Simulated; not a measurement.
Born–Oppenheimer molecular dynamics of Cl₂FGe₂H₅ (10 atoms, charge 0, multiplicity 1). It starts at the highest image of a converged band. Of that band: Neighbouring images differ by up to 2.4 eV, so the band resolves the path poorly. A vibrational analysis at the climbing image gives one clearly imaginary mode, 1475i cm⁻¹: a first-order saddle point.

Level of theory: RHF/def2-SVP.

| Property | Result |
| --- | --- |
| ensemble | NVE (velocity Verlet) |
| time step | 0.5 fs |
| steps asked | 200 |
| starting velocities drawn for | 100 K |
| seed | 8095 |

Frames 1 fs apart, positions in Å.

Velocities at 15 fs (Å/ps):

```
Ge 2.46 0.62 -1.19
H 3.47 -18.06 -60.58
Cl 1.49 -0.59 1.08
Cl -1.08 1.03 -0.64
Ge -0.50 -0.87 -0.74
H -8.75 -1.75 3.92
H 0.63 -6.52 3.28
H 7.15 -2.47 -4.18
F -7.88 -0.19 6.30
H -9.60 34.73 62.19
```

```xyz
10
Properties=species:S:1:pos:R:3 time_fs=15 energy_less_start_eV=-0.537 T=617
Ge -0.272 -0.017 -0.068
H 0.080 0.343 1.403
Cl 1.927 -0.235 -0.116
Cl -0.645 1.886 -0.963
Ge -1.203 -2.118 -0.958
H -1.227 -3.141 0.178
H -2.599 -1.774 -1.471
H -0.297 -2.578 -2.100
F -1.959 0.102 1.203
H -1.279 0.332 1.677
10
Properties=species:S:1:pos:R:3 time_fs=16 energy_less_start_eV=-0.715 T=784
Ge -0.269 -0.016 -0.070
H 0.083 0.325 1.344
Cl 1.929 -0.235 -0.115
Cl -0.646 1.887 -0.964
Ge -1.203 -2.119 -0.959
H -1.236 -3.142 0.182
H -2.599 -1.781 -1.467
H -0.290 -2.581 -2.104
F -1.968 0.102 1.209
H -1.279 0.372 1.752
10
Properties=species:S:1:pos:R:3 time_fs=17 energy_less_start_eV=-0.601 T=679
Ge -0.266 -0.016 -0.071
H 0.086 0.308 1.295
Cl 1.930 -0.236 -0.114
Cl -0.648 1.888 -0.965
Ge -1.204 -2.120 -0.960
H -1.245 -3.143 0.186
H -2.600 -1.789 -1.464
H -0.284 -2.583 -2.106
F -1.979 0.101 1.216
H -1.282 0.412 1.832
10
Properties=species:S:1:pos:R:3 time_fs=18 energy_less_start_eV=-0.452 T=540
Ge -0.263 -0.015 -0.073
H 0.090 0.296 1.267
Cl 1.932 -0.237 -0.114
Cl -0.649 1.890 -0.966
Ge -1.204 -2.121 -0.960
H -1.254 -3.142 0.188
H -2.603 -1.798 -1.461
H -0.280 -2.585 -2.107
F -1.989 0.102 1.224
H -1.308 0.444 1.897
10
Properties=species:S:1:pos:R:3 time_fs=19 energy_less_start_eV=-0.535 T=619
Ge -0.259 -0.015 -0.074
H 0.095 0.290 1.267
Cl 1.935 -0.238 -0.114
Cl -0.650 1.891 -0.967
Ge -1.204 -2.121 -0.961
H -1.262 -3.140 0.190
H -2.608 -1.808 -1.459
H -0.278 -2.587 -2.105
F -2.000 0.102 1.234
H -1.365 0.461 1.936
10
Properties=species:S:1:pos:R:3 time_fs=20 energy_less_start_eV=-0.837 T=907
Ge -0.256 -0.015 -0.077
H 0.100 0.289 1.293
Cl 1.938 -0.239 -0.114
Cl -0.652 1.892 -0.968
Ge -1.205 -2.122 -0.962
H -1.269 -3.137 0.190
H -2.614 -1.819 -1.458
H -0.278 -2.588 -2.100
F -2.010 0.104 1.245
H -1.451 0.464 1.947
10
Properties=species:S:1:pos:R:3 time_fs=21 energy_less_start_eV=-1.057 T=1114
Ge -0.252 -0.015 -0.079
H 0.102 0.292 1.338
Cl 1.940 -0.240 -0.114
Cl -0.653 1.893 -0.969
Ge -1.205 -2.123 -0.963
H -1.276 -3.133 0.190
H -2.621 -1.829 -1.457
H -0.281 -2.590 -2.094
F -2.020 0.107 1.258
H -1.555 0.457 1.940
10
Properties=species:S:1:pos:R:3 time_fs=22 energy_less_start_eV=-0.972 T=1041
Ge -0.247 -0.015 -0.081
H 0.100 0.297 1.392
Cl 1.944 -0.241 -0.115
Cl -0.655 1.895 -0.971
Ge -1.205 -2.123 -0.964
H -1.281 -3.128 0.189
H -2.628 -1.841 -1.457
H -0.284 -2.591 -2.087
F -2.031 0.109 1.272
H -1.656 0.453 1.942
10
Properties=species:S:1:pos:R:3 time_fs=23 energy_less_start_eV=-1.038 T=1103
Ge -0.243 -0.015 -0.083
H 0.092 0.301 1.445
Cl 1.947 -0.243 -0.117
Cl -0.657 1.896 -0.972
Ge -1.206 -2.124 -0.965
H -1.285 -3.122 0.188
H -2.635 -1.852 -1.458
H -0.287 -2.593 -2.080
F -2.045 0.110 1.283
H -1.736 0.471 1.985
10
Properties=species:S:1:pos:R:3 time_fs=24 energy_less_start_eV=-1.185 T=1239
Ge -0.238 -0.015 -0.085
H 0.076 0.303 1.490
Cl 1.951 -0.244 -0.118
Cl -0.659 1.898 -0.974
Ge -1.206 -2.124 -0.965
H -1.287 -3.117 0.188
H -2.640 -1.864 -1.459
H -0.291 -2.596 -2.073
F -2.061 0.111 1.293
H -1.798 0.508 2.066
10
Properties=species:S:1:pos:R:3 time_fs=25 energy_less_start_eV=-1.063 T=1127
Ge -0.233 -0.015 -0.087
H 0.054 0.302 1.522
Cl 1.955 -0.246 -0.120
Cl -0.660 1.899 -0.976
Ge -1.206 -2.124 -0.966
H -1.288 -3.112 0.189
H -2.644 -1.875 -1.461
H -0.293 -2.599 -2.068
F -2.078 0.111 1.302
H -1.860 0.545 2.148
10
Properties=species:S:1:pos:R:3 time_fs=26 energy_less_start_eV=-0.942 T=1013
Ge -0.228 -0.015 -0.088
H 0.027 0.298 1.537
Cl 1.959 -0.248 -0.122
Cl -0.662 1.901 -0.977
Ge -1.207 -2.125 -0.967
H -1.288 -3.107 0.191
H -2.646 -1.886 -1.463
H -0.293 -2.605 -2.066
F -2.095 0.112 1.314
H -1.928 0.568 2.200
```

Of the whole run (100 fs, mean temperature of the second half 1996 K): The conserved energy stayed within 0.95 meV per atom of its start (net change -0.81 meV per atom), so the integration is sound. The kinetic energy rose, since the run started high on the potential surface and went downhill. It ends in pieces (Cl2Ge2H4 + FH), so much of that is their flight and rotation, not heat. A run of 0.1 ps of so small a system gives no equilibrium averages. The orbitals stay closed-shell, which can raise the energy where a bond breaks towards radicals; this wasn't checked here.

The run took 7.3 min on 4 threads of Arm Neoverse V1 (shared host), peak memory 0.42 GiB.
